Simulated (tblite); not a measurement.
Compound: C5H10O2SSi.
Geometry (GFN2-xTB, Å), atoms numbered from 1 in this order:
```xyz
19
C5H10O2SSi angstrom
O      3.2784   -0.7943   -1.4811
C      3.4028   -0.7432   -0.0852
C      2.1538   -0.3493    0.6474
C      0.9695   -0.1567    0.0830
Si    -0.5506    0.3384    1.0437
O     -1.4198    1.3549    0.1094
C     -2.8054    1.1710    0.0898
C     -3.1360   -0.3133    0.0581
S     -2.0756   -1.1731    1.2682
H      2.9498    0.0571   -1.7918
H      4.2135   -0.0555    0.2095
H      3.7004   -1.7509    0.2241
H      2.2859   -0.2166    1.7117
H      0.8763   -0.3241   -0.9849
H     -0.3096    0.8986    2.3673
H     -3.2446    1.6310    0.9824
H     -3.1990    1.6729   -0.7992
H     -4.1736   -0.4993    0.3238
H     -2.9259   -0.7388   -0.9229
```

Method: GFN2-xTB as coded in tblite; computed harmonic values from a numerical Hessian at the method's own geometry, unscaled. The method is semi-empirical: single wavenumbers can be off by several per cent or more. Modes of hydrogen on silicon can be 10 to 20 % off. One conformer, not necessarily the lowest.

Harmonic wavenumbers (cm⁻¹): 29.6, 53.9, 61.1, 126.6, 159.0, 202.8, 214.1, 245.2, 253.7, 348.6, 372.4, 491.7, 528.5, 590.7, 617.1, 672.2, 689.1, 708.8, 791.6, 840.7, 860.8, 937.7, 967.8, 984.6, 1009.9, 1013.2, 1102.1, 1113.6, 1146.5, 1151.7, 1188.8, 1198.8, 1247.1, 1290.7, 1298.3, 1320.1, 1335.0, 1445.5, 1446.9, 1480.0, 1683.5, 2301.7, 2832.6, 2919.8, 2946.7, 2952.1, 2985.2, 3017.9, 3025.5, 3070.4, 3537.2.

A = 2588, B = 525.6, C = 497.3 MHz; mass 162.017 u (most abundant isotopes); point group C1, symmetry number 1.

**Question.** Zero-point energy?

**Answer.** Half the sum of the wavenumbers: 31405 cm⁻¹ = 89.79 kcal/mol.

**Question.** Entropy at 400 K, 1 bar (ideal gas, RRHO, classical rotation)?

**Answer.** Translation 42.64, rotation 31.42, vibration 46.27: S = 120.3 cal/(mol K).

**Question.** And Cp and H(400 K) − H(0)?

**Answer.** Cp = 51.54 cal/(mol K), of which vibrations give 43.59 (their classical limit is 51 R = 101.3); H(400 K) − H(0) = 12.33 kcal/mol without the zero-point energy, 9.15 from vibrations.

**Question.** What must be added to the electronic energy to get the Gibbs energy at 400 K and 1 bar?

**Answer.** ZPE + [H(400 K) − H(0)] − T·S = 89.79 + 12.33 − 48.13 = 53.99 kcal/mol.

**Question.** Blend soft modes into free rotors: weight 1/[1 + (100 cm⁻¹/ν̃)⁴] for the oscillator and the rest for a rotor with moment μB/(μ + B), μ = h/(8π²ν), B = 10⁻⁴⁴ kg m². What vibrational entropy results?

**Answer.** 41.37 cal/(mol K) in place of 46.27, which changes −T·S at 400 K by +1.96 kcal/mol.

**Question.** Which modes carry the vibrational entropy at 400 K?

**Answer.** 29.6 cm⁻¹: 6.44; 53.9 cm⁻¹: 5.25; 61.1 cm⁻¹: 5.00; 126.6 cm⁻¹: 3.57; 159.0 cm⁻¹: 3.12; 202.8 cm⁻¹: 2.66 cal/(mol K); the other 45 give 20.23 together.

Hindered rotation and anharmonicity are outside this model. Other conformers, if any are populated, would add a mixing term that is left out. The structure is chiral; the term R ln 2 for an equal mix with its mirror image is left out.

Timing: the GFN2-xTB harmonic vibrations run behind this (19 atoms in its input) took 1.5 s (wall time) on one thread of Arm Neoverse N1. The host was shared with other jobs.
